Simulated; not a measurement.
A geometry optimisation was started from the structure below. C2H9NSi2 (intended: SMILES C[SiH2]/C=N/[SiH3]), H12 moved onto Si2.

```xyz
14

C      1.8175     0.8022     0.2518
Si     1.0079    -0.7183    -0.4673
C     -0.7680    -0.7568     0.0179
N     -1.5440     0.2026    -0.3356
Si    -3.2669     0.2205     0.1060
H      1.3117     1.7095    -0.1376
H      1.7336     0.7775     1.3577
H      2.8881     0.8223    -0.0380
H      1.6816    -1.9198     0.0466
H      1.1147    -0.6836    -1.9333
H     -1.1367    -1.5962     0.6013
H      2.4554    -0.5036    -0.6069
H     -3.3976     0.2094     1.5707
H     -3.8973     1.4343    -0.4334
```
Charge 0, spin multiplicity 1.

Calculation: PBE0/def2-TZVP, restricted.

After 52 energy evaluations the energy has fallen by 97.3 kcal/mol and it ends as a complex of CH6Si + CH3NSi (closest contact H6···H13 2.9 Å). Against the start: No longer counted as bonds: Si2–C3 (1.84 → 3.76 Å). The end point (Cs): very flat minimum (lowest mode 18 cm⁻¹; its symmetry is not resolved).

Final geometry:
```xyz
14

C      1.4367     1.1089     0.2262
Si     1.8162    -0.6113    -0.3876
C     -1.7890    -1.6924    -0.3877
N     -2.1907    -0.6863    -0.0091
Si    -3.1388     0.8159     0.5922
H      0.3627     1.2397     0.3800
H      1.9431     1.2995     1.1751
H      1.7721     1.8577    -0.4948
H      1.3544    -1.6431     0.5855
H      1.1215    -0.8867    -1.6785
H     -1.4307    -2.6348    -0.7402
H      3.2741    -0.8136    -0.6053
H     -2.1557     0.9663     1.7380
H     -2.3758     1.6802    -0.3939
```

Another start of this set ends 61.4 kcal/mol lower at this level (N[SiH2]/C=C/[SiH3]; C1). Distances between the pieces and their soft modes are only loosely converged. Bonds are judged by distance (1.2 times the sum of covalent radii, 1.32 for bridging hydrogen, 1.5 where pieces are held stiffly; atoms across a flat four-ring of two O, N, S or halogen bridges, and doubly bridged s-block atoms, are not joined).
